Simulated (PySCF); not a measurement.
**How methods differ on the ionisation energy of Rn+**

Rn+ [Xe] 4f14 5d10 6s2 6p5 (2P) → Rn(2+) [Xe] 4f14 5d10 6s2 6p4 (3P), as a difference of total energies. Calculation: PySCF 2.14, in def2-TZVPPD with the def2 core potential (60 electrons) (7s6p4d2f, 59 functions); scalar relativity through the core potential. Correlated levels: valence: 5s2 5p6 5d10 frozen. The calculations carry no spin-orbit coupling.

| method | ionisation energy (eV) |
| --- | --- |
| UHF | 18.839 |
| MP2 (valence) | 19.508 |
| SCS-MP2 (valence) | 19.512 |
| CCSD (valence) | 19.545 |
| CCSD(T) (valence) | 19.572 |

Problem. How much does correlation contribute at CCSD(T) (valence)?

Solution. 19.572 − (18.839) = 0.733 eV, measured against UHF.

Spin-orbit coupling is strong in these open shells (close to jj coupling). The scalar numbers leave it out and a first-order estimate fails, so it can dominate the gap to the real levels.

Errors of the correlated levels include the incompleteness of this basis and the frozen core.

For comparison: 18.99 ± 0.06 eV (theoretical estimate listed by NIST; NIST Atomic Spectra Database, ionization energies).
